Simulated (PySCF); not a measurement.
**NaAt⁻ at UHF**

Computed with UHF; basis Na aug-cc-pVDZ, At aug-cc-pVDZ-PP with ECP60; scalar-relativistic core potentials; PySCF 2.14.

- state: ²Σ⁺ (doublet), unpaired electrons σ ↑
- bond length: 3.095 Å
- harmonic wavenumber: 149 cm⁻¹
- force constant: 0.270 mdyn/Å
- rotational constant Be: 0.08495 cm⁻¹
- anharmonicity ωexe: 1.04 cm⁻¹
- vibration–rotation constant αe: 0.000758 cm⁻¹
- bond order (Mayer): 0.28
- dipole moment (positive dipole points towards At; it is taken about the centre of mass and depends on that origin): 8.10 D

Spin–orbit coupling is left out. Hartree–Fock leaves out correlation, which carries a large part of most bond energies and some tenths to 1 eV of ionisation energies. The state was picked by a PBE0 search and need not be the measured ground state.
